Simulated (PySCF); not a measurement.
Geometry:
```
atom   x (Å)   y (Å)   z (Å)
 Pd1  -0.466  -0.001   0.006
  C2   1.390   0.005  -0.014
  O3   2.529   0.008  -0.028
 Cl4  -0.349   2.334  -0.046
 Cl5  -2.774  -0.011   0.027
 Cl6  -0.330  -2.335   0.056
```

Total charge -1.

Geometry: PBE0-D3(BJ)/def2-SVP; GIAO absolute shieldings from PySCF, gas phase, scalar relativity only through the core potential, averaged over equivalent atoms.

At KT2/pcSseg-1 (def2-TZVP on Pd) (146 basis functions, 19 s wall time on 1 thread of an x86-64 server CPU, shared host):
```json
{"atoms": "C2", "σ (ppm)": "16.3"}
{"atoms": "O3", "σ (ppm)": "-14.0"}
{"atoms": "Cl5", "σ (ppm)": "766.6"}
{"atoms": "Cl4/Cl6", "σ (ppm)": "970.9"}
```

**Question.** What do these become at PBE0/pcSseg-1 (def2-TZVP on Pd)?

**Answer.** 
```json
{"atoms": "C2", "σ at PBE0/pcSseg-1 (def2-TZVP on Pd)": "-10.9", "change": "-27.2"}
{"atoms": "O3", "σ at PBE0/pcSseg-1 (def2-TZVP on Pd)": "-46.6", "change": "-32.6"}
{"atoms": "Cl5", "σ at PBE0/pcSseg-1 (def2-TZVP on Pd)": "910.7", "change": "+144.1"}
{"atoms": "Cl4/Cl6", "σ at PBE0/pcSseg-1 (def2-TZVP on Pd)": "1106.9", "change": "+136.0"}
```

The largest change is at Cl5 (chlorine bonded to Pd). Cost: 146 basis functions, 14 s wall time on 1 thread of an x86-64 server CPU, shared host.

Pd is described by an effective core potential, so it has no shielding of its own here; spin–orbit effects on the atoms bonded to it, which can be large, are absent, and the values of these neighbours are rough.
